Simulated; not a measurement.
Gas-phase reaction R1 + R2 → P1, each structure at its B3LYP-D3(BJ)/def2-TZVP stationary point, reached from a drawn start (curvature not checked).
P1, H2O3S (SMILES O.O=[S+][O-]) (charge 0, multiplicity 1):
```tsv
atom	x (Å)	y (Å)	z (Å)
O	1.2346	-1.4234	0.4828
S	0.0000	-1.4501	-0.2596
O	-1.2344	-1.4232	0.4833
O	-0.0001	1.2409	-0.5728
H	0.7693	1.5281	-0.0671
H	-0.7693	1.5277	-0.0666
```
R1, H2O (SMILES O) (charge 0, multiplicity 1):
```xyz
3

O      0.000     0.000     0.390
H      0.000     0.765    -0.195
H      0.000    -0.765    -0.195
```
R2: SO2 (SMILES O=S=O), charge 0, multiplicity 1.

P less R. No zero-point or thermal terms. One arrangement of each flexible species, with no search for the lowest. No counterpoise correction.

Run with an electronic-structure code. Each number belongs to the level named beside it.

One of these levels gives -4.12 kcal/mol for the reaction energy. Name it.
A. revPBE/def2-TZVPPD
B. B97M-V/def2-TZVPPD
C. SVWN5/def2-TZVPPD
D. PBE/def2-TZVPPD

D, PBE/def2-TZVPPD. The others give -8.02 (SVWN5/def2-TZVPPD), -1.99 (revPBE/def2-TZVPPD), -4.81 (B97M-V/def2-TZVPPD)
